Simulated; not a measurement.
Question: Calculated with a radial shooting solver on a logarithmic mesh with Libxc functionals: non-relativistic Kohn-Sham, LDA (Slater exchange, Perdew-Wang correlation), spin-unpolarised, spherical densities, point nucleus. Response by self-consistent Sternheimer equations with the Hartree and adiabatic LDA kernel. For heavy and open-shell atoms this level of theory can miss by tens of per cent. Rank Ga, Cm3+, La+, Li, Sm, Os3+, As3+, V+ (NIST ground configurations) by static dipole polarisability, largest first.

Answer: Sm 210.2, Li 146.2, Ga 62.73, La+ 43.74, V+ 20.22, Cm3+ 8.082, As3+ 6.935, Os3+ 6.576 bohr^3.

Run times: 8 timed runs behind this took 0.07 to 2.9 s of wall time each (median 0.62 s), on one thread (processor not recorded).
